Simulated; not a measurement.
Values are calculated unless marked as measured or tabulated.
Pt3+, configuration [Xe] 4f14 5d7.

Code: a radial shooting solver on a logarithmic mesh with Libxc functionals. Model: Dirac Kohn-Sham, PBE, spin-unpolarised, spherical densities, point nucleus; open shells fill j = l - 1/2 first.

Energy parts (hartree):
total: -18444.5741
kinetic: 21111.8215
electron-nucleus: -46290.8762
Hartree: 7090.5908
exchange-correlation: -356.1101

Orbitals (lengths in bohr, moments of r in powers of bohr; r(max) is where P^2 peaks):
orbital	occ.	eigenvalue (hartree)	<r>	r(max)	small-component weight
1s1/2	2	-2879.305	0.01714	0.01061	8.76e-02
2s1/2	2	-506.4797	0.07168	0.06142	2.00e-02
2p1/2	2	-485.4086	0.05906	0.04532	2.01e-02
2p3/2	4	-421.8605	0.06749	0.05259	1.79e-02
3s1/2	2	-119.9456	0.1865	0.1728	6.66e-03
3p1/2	2	-110.5049	0.1768	0.1614	6.61e-03
3p3/2	4	-96.53502	0.1923	0.1762	5.98e-03
3d3/2	4	-80.84854	0.1676	0.1374	5.86e-03
3d5/2	6	-77.83818	0.1723	0.1415	5.69e-03
4s1/2	2	-26.78818	0.4149	0.3903	2.24e-03
4p1/2	2	-22.78521	0.4179	0.3888	2.15e-03
4p3/2	4	-19.45827	0.4517	0.4194	1.91e-03
4d3/2	4	-12.91117	0.4617	0.4130	1.71e-03
4d5/2	6	-12.29258	0.4729	0.4225	1.65e-03
5s1/2	2	-5.01485	0.9502	0.8695	5.54e-04
4f5/2	6	-3.93040	0.5121	0.3827	1.27e-03
4f7/2	8	-3.80338	0.5194	0.3874	1.24e-03
5p1/2	2	-3.73354	1.028	0.9208	4.73e-04
5p3/2	4	-3.17574	1.122	1.000	4.03e-04
5d3/2	4	-1.45366	1.465	1.209	2.36e-04
5d5/2	3	-1.39354	1.510	1.243	2.22e-04

The highest occupied level is 5d5/2 at -37.920 eV. Summed over all electrons, <r^2> = 37.44 bohr^2, which gives a Langevin (diamagnetic) susceptibility term of -29.7 x 10^-6 cm^3/mol. For comparison, the ionisation energy in NIST's Atomic Spectra Database is 43 eV (theoretical). In exact Kohn-Sham theory the highest level is minus the ionisation energy, but local and semilocal functionals leave it too shallow, through self-interaction and a potential that decays too fast; potentials with the right tail come closer. The density falls to 0.001 e/bohr^3 at r = 3.33 bohr.

Beside tabulated values, note that spin-unpolarised runs miss the spin-polarisation part of the exchange energy of open shells.

Timing: the calculation behind this took 0.24 s (wall time) on one thread (processor not recorded).
